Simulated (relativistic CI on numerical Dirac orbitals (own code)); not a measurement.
**Line list: Electric-dipole lines, Sg XLVII**

Computed by Dirac-Coulomb-Breit CI, separate exchange-only KLI orbitals for each configuration, model QED (radiative potential, 1s self-energy scaled to tabulated hydrogen-like ionisation energies), unscaled Slater integrals (own radial code, finite nucleus).

Configuration list (outside the closed core [Kr]): 4d10 4f14, 4d10 4f13 5s, 4d10 4f12 5s2, 4d10 4f13 5p, 4d10 4f12 5s 5p, 4d10 4f13 5d, 4d9 4f14 5s, 4d10 4f12 5p2, 4d10 4f12 5s 5d, 4d9 4f13 5s2, 4d10 4f13 5f, 4d10 4f12 5p 5d, 4d9 4f13 5s 5p, 4d9 4f14 5p, 4d10 4f13 6s, 4d10 4f13 5g. Levels of other configurations are missing.

| λ vac (nm) | Lower | Upper | A (s⁻¹) | gf | Branching (%) |
| --- | --- | --- | --- | --- | --- |
| 2.2779 | 4d10 4f13 5s 3F°_3 [5] | 4d9 4f14 5s 3D_2 [106] | 6.41e+12 | 2.49e+00 | 93.0 |
| 2.6018 | 4d10 4f13 5s 1F°_3 [3] | 4d9 4f14 5s 1D_2 [67] | 4.70e+12 | 2.38e+00 | 95.6 |
| 2.6031 | 4d10 4f13 5p 3D_3 [6] | 4d9 4f14 5p 3P°_2 [107] | 5.05e+12 | 2.56e+00 | 94.6 |
| 2.6060 | 4d10 4f13 5p 3G_4 [7] | 4d9 4f14 5p 3F°_3 [108] | 4.61e+12 | 3.29e+00 | 90.4 |
| 2.6063 | 4d10 4f13 5s 3F°_4 [2] | 4d9 4f14 5s 3D_3 [63] | 4.44e+12 | 3.16e+00 | 92.0 |
| 3.5447 | 4d10 4f13 5p 3G_4 [7] | 4d10 4f13 5d 3G°_4 [43] | 1.92e+12 | 3.25e+00 | 57.2 |
| 3.5503 | 4d10 4f13 5p 3D_3 [6] | 4d10 4f13 5d 3F°_3 [42] | 2.43e+12 | 3.21e+00 | 76.5 |
| 3.5726 | 4d10 4f13 5p 3G_3 [8] | 4d10 4f13 5d 3H°_4 [59] | 2.46e+12 | 4.24e+00 | 97.6 |
| 3.5762 | 4d10 4f13 5p 3G_4 [7] | 4d10 4f13 5d 3H°_5 [41] | 3.25e+12 | 6.86e+00 | 98.1 |
| 3.5992 | 4d10 4f13 5p 3D_3 [6] | 4d10 4f13 5d 3P°_2 [34] | 2.81e+12 | 2.73e+00 | 97.9 |
| 4.0718 | 4d10 4f12 5s2 3H_6 [18] | 4d10 4f12 5s 5p 3H°_6 [136] | 2.79e+12 | 9.01e+00 | 100.0 |
| 4.0720 | 4d10 4f12 5s2 3H_5 [22] | 4d10 4f12 5s 5p 3H°_5 [186] | 2.47e+12 | 6.75e+00 | 92.8 |
| 4.0839 | 4d10 4f12 5s2 3F_4 [19] | 4d10 4f12 5s 5p 3G°_5 [138] | 2.40e+12 | 6.61e+00 | 86.3 |
| 4.0939 | 4d10 4f12 5s2 3F_4 [19] | 4d10 4f12 5s 5p 3F°_4 [137] | 2.35e+12 | 5.32e+00 | 99.9 |
| 4.0972 | 4d10 4f12 5s2 1G_4 [23] | 4d10 4f12 5s 5p 3G°_5 [190] | 2.51e+12 | 6.95e+00 | 91.7 |
| 4.1012 | 4d10 4f12 5s2 3H_5 [22] | 4d10 4f12 5s 5p 3I°_6 [178] | 2.75e+12 | 9.02e+00 | 100.0 |
| 4.1035 | 4d10 4f12 5s2 1I_6 [26] | 4d10 4f12 5s 5p 1K°_7 [200] | 2.65e+12 | 1.00e+01 | 100.0 |
| 4.1052 | 4d10 4f12 5s2 3H_6 [18] | 4d10 4f12 5s 5p 3I°_7 [133] | 2.76e+12 | 1.05e+01 | 100.0 |
| 4.1200 | 4d10 4f12 5s2 1I_6 [26] | 4d10 4f12 5s 5p 1H°_5 [197] | 2.27e+12 | 6.36e+00 | 96.3 |
| 4.1200 | 4d10 4f12 5s2 3H_6 [18] | 4d10 4f12 5s 5p 3G°_5 [132] | 2.04e+12 | 5.71e+00 | 84.7 |
| 4.1360 | 4d10 4f13 5s 3F°_4 [2] | 4d10 4f13 5p 3F_4 [13] | 1.20e+12 | 2.77e+00 | 59.4 |
| 4.1520 | 4d10 4f13 5s 1F°_3 [3] | 4d10 4f13 5p 3F_4 [13] | 8.19e+11 | 1.90e+00 | 40.5 |
| 4.1637 | 4d10 4f13 5s 3F°_2 [4] | 4d10 4f13 5p 3F_2 [16] | 1.54e+12 | 2.01e+00 | 79.2 |
| 4.1814 | 4d10 4f13 5s 1F°_3 [3] | 4d10 4f13 5p 1F_3 [12] | 1.49e+12 | 2.74e+00 | 77.8 |
| 4.1937 | 4d10 4f13 5s 3F°_4 [2] | 4d10 4f13 5p 3G_5 [10] | 1.96e+12 | 5.67e+00 | 100.0 |
| 4.1944 | 4d10 4f13 5s 3F°_3 [5] | 4d10 4f13 5p 3G_4 [15] | 1.95e+12 | 4.64e+00 | 99.7 |
| 4.2083 | 4d10 4f13 5s 1F°_3 [3] | 4d10 4f13 5p 1D_2 [11] | 1.81e+12 | 2.40e+00 | 99.7 |
| 6.6525 | 4d10 4f13 5p 3F_4 [13] | 4d10 4f13 5d 3G°_5 [81] | 5.21e+11 | 3.80e+00 | 69.9 |
| 6.6559 | 4d10 4f13 5p 3G_4 [15] | 4d10 4f13 5d 3H°_5 [95] | 7.47e+11 | 5.46e+00 | 99.7 |
| 6.6651 | 4d10 4f13 5p 3G_5 [10] | 4d10 4f13 5d 3H°_6 [71] | 5.99e+11 | 5.18e+00 | 98.8 |

Terms are leading LS components. Brackets give the number of a level in order of energy, since labels repeat. The list gives strong lines, with weight on those to low levels, without lines whose two gauges differ by over a factor of 2.5, among the lowest 200 of 1519 levels, so that lines to higher ones, which can be the strongest, are missing. Levels whose partners in the same complex of configurations lie outside the list can be far off, and so can their lines. Rates are taken at the computed energies, electric ones in the length gauge.

At this charge energies of transitions that change n are usually good to better than 1 %, and those within a shell (Δn = 0) to a few per cent.

(1) From the table, what is the radiative lifetime of 4d10 4f13 5p 3F_4?

Answers

(1) The listed rates from this level add up to about 2.02e+12 s⁻¹, 100 % of its decay; with all channels τ = 4.94e-13 s.

LS names give the leading component of a level, which can be under half, so a name can repeat, a term be missing and a line seem to break the LS rules.

Timing: the calculation behind this took 2.5 s of wall time on one thread (processor not recorded).
